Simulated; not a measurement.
Reactions of C2H4F2OSi, SMILES `C=C(F)[SiH](O)F`.

Program: an electronic-structure code. Geometries: PBE0-D4/def2-TZVP. ΔE: electronic, gas phase. CCSD(T)/CBS is the MP2 limit (def2-TZVPP, def2-QZVPP) plus CCSD(T) − MP2 in def2-TZVPP, frozen cores. This one scheme is used for every species. DFT in def2-TZVPP. B3LYP here is the variant with VWN-RPA as its local correlation; programs differ in this. def2 core potentials past Kr. For Ge, Se, Sn outer-core shells are correlated without core-valence functions, which leaves a few kJ/mol of doubt a bond. Scalar relativity is left out up to krypton. Each species was taken in one conformer, which may not be the lowest.

```tsv
reaction	CCSD/CBS(def2) (kcal/mol)	PBE-D4 (kcal/mol)	B3LYP-D4 (kcal/mol)	HF/CBS(def2) (kcal/mol)
`C=C(F)[SiH](O)F` + `F[SiH2][SiH3]` → `O[SiH](F)[SiH2]F` + `C=C(F)[SiH3]`	5.0	4.5	4.6	5.1
`C=C(F)[SiH](O)F` + `ClC[SiH2][SeH]` → `O[SiH](F)CCl` + `C=C(F)[SiH2][SeH]`	-0.8	-1.0	-0.9	-0.4
`C=C(F)[SiH](O)F` + CH₃NH₂ → `C=C(F)NC` + `O[SiH2]F`	4.6	2.5	3.1	2.2
`C=C(F)[SiH](O)F` + `N[CH](F)[GeH3]` → `C=C(F)[SiH2]O` + `N[C](F)(F)[GeH3]`	51.8	46.5	49.5	51.0
`C=C(F)[SiH](O)F` + `CN[SiH2]Cl` → `CN([SiH2]Cl)[SiH](O)F` + `C=CF`	-18.4	-16.2	-17.8	-17.6
`C=C(F)[SiH](O)F` + `O[SiH3]` → `C=C(F)O[SiH3]` + `O[SiH2]F`	10.3	8.4	8.4	6.5
`C=C(F)[SiH](O)F` + H₂O → `O[SiH](O)F` + `C=CF`	-29.8	-26.7	-29.1	-34.6
`C=C(F)[SiH](O)F` + `N[Si](O)(F)F` → `O[SiH](F)N[Si](O)(F)F` + `C=CF`	-21.0	-18.6	-20.6	-22.4
`C=C(F)[SiH](O)F` + `CO[SiH](O)O` → `O[SiH](O)O[SiH](O)F` + `C=C(C)F`	-54.6	-49.9	-52.3	-56.1
`C=C(F)[SiH](O)F` + `C=[N][SnH2][CH3]` → `C=N[SiH](O)F` + `C=[C](F)[SnH2][CH3]`	-10.4	-8.6	-9.5	-11.2
```

Q: Give the CCSD(T)/CBS values in the same order. (An estimate is asked.)

A: The calculation gave: 5.0, -0.9, 4.6, 51.3, -18.5, 10.4, -29.0, -20.7, -54.0, -10.0 kcal/mol.

Largest T1 diagnostic: 0.013, for `C=[N][SnH2][CH3]`.

Wall-clock times of runs on species here (3 to 14 atoms): PBE-D4/def2-TZVPP single point (28 runs), 0.25 to 9.5 s each on 2 to 4 threads, plus one NVIDIA H100 GPU for 3 of the runs; CCSD(T)/def2-TZVPP single point (28 runs), 0.3 s to 9.9 min each on 2 to 4 threads, plus one NVIDIA H100 GPU for 4 of the runs. They ran on various AMD EPYC, Arm Neoverse and Intel Xeon processors (where recorded). Some hosts and some GPUs were shared, and the program was a development build.
